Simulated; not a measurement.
Reactions of CH9GeNSi (`C[NH][GeH2][SiH3]`).

Gas-phase electronic energies from the program, PBE0-D4/def2-TZVP geometries. CCSD(T)/CBS adds triple-zeta CCSD(T) − MP2 to the extrapolated MP2 energy (def2 sets, frozen cores). This one scheme is used for every species. DFT in def2-TZVPP. For Ge outer-core shells are correlated without core-valence functions, which leaves a few kJ/mol of doubt a bond. Scalar relativity is left out up to krypton. One conformer a species, not always the lowest.

| reaction | ωB97M-V (kJ/mol) | r2SCAN-D4 (kJ/mol) | CCSD(T)/CBS(def2) (kJ/mol) |
| --- | --- | --- | --- |
| `C[NH][GeH2][SiH3]` + `N=CS` → `[SiH3]/N=C\S` + `C[NH][GeH3]` | -24 | -23 | -23 |
| `C[NH][GeH2][SiH3]` + `BN[SiH2]F` → `BN([SiH3])[SiH2]F` + `C[NH][GeH3]` | -26 | -17 | -25 |
| `C[NH][GeH2][SiH3]` + `O=CO` → `O=CO[SiH3]` + `C[NH][GeH3]` | -66 | -58 | -65 |
| `C[NH][GeH2][SiH3]` + `CNCF` → `CN([SiH3])CF` + `C[NH][GeH3]` | -28 | -19 | -26 |
| `C[NH][GeH2][SiH3]` + difluoromethane → `F[CH](F)[GeH2][SiH3]` + CH₃NH₂ | 27 | 28 | 33 |
| `C[NH][GeH2][SiH3]` + CH₃SH → `C[S][GeH2][SiH3]` + CH₃NH₂ | -51 | -54 | -51 |
| `C[NH][GeH2][SiH3]` + `C=C([SiH3])[SiH3]` → `[SiH3]C=C([SiH3])[SiH3]` + `C[NH][GeH3]` | 25 | 30 | 27 |
| `C[NH][GeH2][SiH3]` + `COB(N)O` → `COB(N)O[SiH3]` + `C[NH][GeH3]` | -76 | -68 | -74 |

Largest T1 diagnostic: 0.016, for `O=CO`.

Wall times of runs on species here (5 to 15 atoms): PBE0-D4/def2-TZVPP single point (19 runs), 0.35 to 6 s each on 2 to 4 threads, plus one NVIDIA H100 GPU for 2 of the runs; PBE0-D4/def2-TZVP vibrational analysis (10 runs), 7 s to 2.8 min each on 2 to 4 threads. They ran on various AMD EPYC, Arm Neoverse and Intel Xeon processors (where recorded). Some hosts and some GPUs were shared, so the times are rough. The program was a development build.
